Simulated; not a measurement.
Species: the titanium ion Ti4+. Configuration: [Ne] 3s1.75 3p6 4f0.25 (fractional occupations, a model configuration). Calculated with a radial shooting solver on a logarithmic mesh with Libxc functionals: Dirac Kohn-Sham, PBE, spin-unpolarised, spherical densities, finite nucleus; open shells are shared between the two j in proportion to 2j + 1; Fermi nuclear charge, rms radius 3.5921 fm.

Unscreened Slater integrals over Kohn-Sham orbitals (eV). Large and small components are both included.

integral,value
"F0(4f7/2,4f7/2)",6.7200
"F2(4f7/2,4f7/2)",3.6300
"F4(4f7/2,4f7/2)",2.3904
"F6(4f7/2,4f7/2)",1.7567
"F0(4f7/2,4f5/2)",6.7203
"F2(4f7/2,4f5/2)",3.6301
"F4(4f7/2,4f5/2)",2.3904
"G2(4f7/2,4f5/2)",3.6298
"G4(4f7/2,4f5/2)",2.3903
"G6(4f7/2,4f5/2)",1.7566
"F0(4f7/2,3p3/2)",8.5144
"F2(4f7/2,3p3/2)",1.4750
"G2(4f7/2,3p3/2)",0.50243
"G4(4f7/2,3p3/2)",0.32647
"F0(4f7/2,3p1/2)",8.5154
"G4(4f7/2,3p1/2)",0.32003
"F0(4f5/2,4f5/2)",6.7206
"F2(4f5/2,4f5/2)",3.6302
"F4(4f5/2,4f5/2)",2.3905
"F0(4f5/2,3p3/2)",8.5153
"F2(4f5/2,3p3/2)",1.4755
"G2(4f5/2,3p3/2)",0.50260
"G4(4f5/2,3p3/2)",0.32657
"F0(4f5/2,3p1/2)",8.5164
"G2(4f5/2,3p1/2)",0.49291
"F0(3p3/2,3p3/2)",24.032
"F2(3p3/2,3p3/2)",12.173
"F0(3p3/2,3p1/2)",24.108
"G2(3p3/2,3p1/2)",12.204
"F0(3p1/2,3p1/2)",24.184

Cost: the calculation behind this took 0.07 s on one thread (processor not recorded).
